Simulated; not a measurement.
One start relaxed at several levels (unnamed code in def2-TZVP with def2 ECPs; PBE unrestricted, r2SCAN unrestricted, B3LYP (VWN5) unrestricted, PBE0 unrestricted): [NbF4]+, multiplicity 1.

```xyz
5

Nb    -0.0127    -0.0172    -0.0159
F      1.1438     0.8572    -1.0666
F      0.8172    -1.1214     1.0651
F     -1.0690    -0.9172    -0.9424
F     -0.8793     1.1986     0.9598
```
Charge +1, spin multiplicity 1.

Bonds are judged by distance (1.2 times the sum of covalent radii, 1.32 for bridging hydrogen, 1.5 where pieces are held stiffly; atoms across a flat four-ring of two O, N, S or halogen bridges, and doubly bridged s-block atoms, are not joined).

```csv
level,first stationary point,lowering from it (kcal/mol),final structure,point group,F–Nb bonds (Å),lowest mode (cm⁻¹),"rough cost (core-s, shared machine)"
PBE,minimum,0.0,"same bonds, tetrahedral",Td,1.805,192,100
r2SCAN,minimum,0.0,"same bonds, tetrahedral",Td,1.793,194,200
B3LYP (VWN5),minimum,0.0,"same bonds, tetrahedral",Td,1.797,196,200
PBE0,minimum,0.0,"same bonds, tetrahedral",Td,[?],[?],200
```

Q: Estimate the withheld PBE0 entries.

A: 
- PBE0, F–Nb bonds (Å): 1.784
- PBE0, lowest mode (cm⁻¹): 198

No other multiplicity that converged ends lower. At the end point <S²> = 0.00. Spin–orbit coupling is left out, which matters for heavy atoms.
